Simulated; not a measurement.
Reactions of `O[Si](F)(Cl)[TeH]`.

Calculated with an electronic-structure code (gas phase, PBE0-D4/def2-TZVP geometries, no zero-point term in ΔE). CBS: MP2 limit from def2 TZ/QZ plus the TZ coupled-cluster correction, frozen cores. This one scheme is used for every species. Functionals use def2-TZVPP. Elements past krypton have def2 core potentials. For Ge, Se, Te outer-core shells are correlated without core-valence functions, which leaves a few kJ/mol of doubt a bond. Scalar relativity is left out up to krypton. Each species was taken in one conformer, which may not be the lowest.

```
                                                                                reaction  PBE-D4 (kJ/mol)  CCSD(T)/CBS(def2) (kJ/mol)
 `O[Si](F)(Cl)[TeH]` + `C[SiH2][GeH2][CH3]` → `C[Si](O)(F)[TeH]` + `[CH3][GeH2][SiH2]Cl`               -9                         -10
                     `O[Si](F)(Cl)[TeH]` + `CNC=[Se]` → `CN[Si](O)(F)Cl` + `[Se]=C[TeH]`               50                          31
       `O[Si](F)(Cl)[TeH]` + `[SiH3]C1(Cl)CC1` → `ClC1([TeH])CC1` + `O[Si](F)([SiH3])Cl`               85                          92
                            `O[Si](F)(Cl)[TeH]` + silanol → `O[Si](F)(Cl)O[SiH3]` + H₂Te              -61                         -80
               `O[Si](F)(Cl)[TeH]` + `O=CBO[SiH3]` → `O=CB[TeH]` + `O[Si](F)(Cl)O[SiH3]`               -8                         -17
                         `O[Si](F)(Cl)[TeH]` + `C=NC=O` → `C=N[Si](O)(F)Cl` + `O=C[TeH]`               11                           8
`O[Si](F)(Cl)[TeH]` + `[NH2][GeH]([OH])[SH]` → `[NH2][GeH]([SH])[TeH]` + `O[Si](O)(F)Cl`              -84                         -93
                 `O[Si](F)(Cl)[TeH]` + `C[SiH](N)O` → `C[SiH](N)[TeH]` + `O[Si](O)(F)Cl`              -14                         -20
           `O[Si](F)(Cl)[TeH]` + `COC([SiH3])=S` → `COC(=S)[TeH]` + `O[Si](F)([SiH3])Cl`               49                          65
```

Largest T1 diagnostic: 0.017, for `COC([SiH3])=S`.

Wall-clock times of runs on species here (3 to 14 atoms): PBE-D4/def2-TZVPP single point (25 runs), 0.3 to 5 s each on 2 to 4 threads, plus one NVIDIA H100 GPU for 2 of the runs; CCSD(T)/def2-TZVPP single point (25 runs), 0.75 s to 4.9 min each on 2 to 4 threads, plus one NVIDIA H100 GPU for 3 of the runs. They ran on various AMD EPYC, Arm Neoverse and Intel Xeon processors (where recorded). Some hosts and some GPUs were shared, so the times are rough. The program was a development build.
